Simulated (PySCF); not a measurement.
C2H5N3Si.
InChI=1S/C2H5N3Si/c6-5-1-3-4-2-5/h1-2H,6H3

Theory: PBE0-D3(BJ)/def2-SVP geometry optimisation, gas phase (PySCF).

Take the most abundant isotopes and a rigid rotor. 

Q: Give the principal moments of inertia and the rotational constants in GHz.

A: Ia = 55.62, Ib = 243.20, Ic = 292.78 u·Å²; 505379 MHz·u·Å²/I gives 9086, 2078 and 1726 MHz, that is A = 9.0860, B = 2.0781, C = 1.7261 GHz.

Q: What kind of rotor is it?

A: A near-prolate asymmetric top: κ = (2 × 2078 − 9086 − 1726)/(9086 − 1726) = -0.90.

Q: What does the inertial defect say?

A: Not planar: Δ = Ic − Ia − Ib = -6.04 u·Å². For a rigid frame Δ = −2 Σ m c², so Σ m c² = 3.02 u·Å² lies off the ab plane: 3.00 from hydrogen and 0.02 from heavier atoms. The atom farthest from that plane is 1.42 Å away.

Q: Give the other two planar moments, Paa and Pbb, and the rms extents of the mass along the axes.

A: Paa = Σ m a² = (Ib + Ic − Ia)/2 = 240.18 and Pbb = Σ m b² = (Ia + Ic − Ib)/2 = 52.60 u·Å². With the mass M = 99.03 u, the rms extents √(P/M) along a, b and c are 1.56, 0.73, 0.17 Å.

Q: Give the coordinates in the principal-axis frame, origin at the centre of mass.

A: The sense of each axis is arbitrary; atoms in the order of the calculation.
```csv
atom,mass (u),a (Å),b (Å),c (Å)
Si1,27.977,-2.024,0.000,-0.009
N2,14.003,-0.241,0.000,0.027
C3,12.000,0.618,1.072,0.009
N4,14.003,1.860,0.681,-0.013
N5,14.003,1.860,-0.681,-0.013
C6,12.000,0.618,-1.073,0.009
H7,1.008,-2.464,1.234,0.694
H8,1.008,-2.507,-0.002,-1.416
H9,1.008,-2.466,-1.230,0.699
H10,1.008,0.282,2.108,0.021
H11,1.008,0.282,-2.109,0.020
```

Q: List the rotational levels J(Ka,Kc) to J = 3 (MHz).

A: Above 0(0,0):
J = 1: 1(0,1) 3804, 1(1,1) 10812, 1(1,0) 11164
J = 2: 2(0,2) 11400, 2(1,2) 18069, 2(1,1) 19124, 2(2,1) 40148, 2(2,0) 40161
J = 3: 3(0,3) 22761, 3(1,3) 28946, 3(1,2) 31057, 3(2,2) 51561, 3(2,1) 51625, 3(3,1) 87488, 3(3,0) 87489

Q: Which types of transition are allowed, and where do some lines up to J = 2 fall?

A: The dipole components are |μa| = 5.67 D, |μb| = 0.00 D, |μc| = 0.06 D; the mirror of this Cs structure is the ac plane, so μb vanishes by symmetry and there are no b-type lines. The squared components, which scale the intensities, stand as 1.00 : 0.00 (a : c). Some of the stronger lines:

```csv
type,branch,"J(Ka,Kc)",MHz,lower level (cm⁻¹)
a,Q,"1(1,0) ← 1(1,1)",352,0.361
a,Q,"2(1,1) ← 2(1,2)",1056,0.603
a,R,"1(0,1) ← 0(0,0)",3804,0.000
a,R,"2(1,2) ← 1(1,1)",7257,0.361
a,R,"2(0,2) ← 1(0,1)",7596,0.127
a,R,"2(1,1) ← 1(1,0)",7960,0.372
```

Q: Estimate the classical rotational partition function at 25 K, 100 K and 298.15 K.

A: Point group Cs, symmetry number σ = 1; q = (√π/σ)·√((kT/h)³/(ABC)), k/h = 20836.6 MHz/K: 3690 at 25 K, 29500 at 100 K, 152000 at 298.15 K.

Stationary, but not proved a minimum. No vibrational averaging or centrifugal distortion is included, and the geometry carries the error of its method. A rigid rotor knows nothing of internal rotation, which can split or shift real lines. Quadrupole hyperfine structure (14N) is left out.

Cost: the PBE0-D3(BJ)/def2-SVP geometry optimisation behind this (11 atoms in its input) took 52 s (wall time) on one thread of Arm Neoverse V1, with a peak memory of 0.46 GiB. The host was shared, so the time is rough.
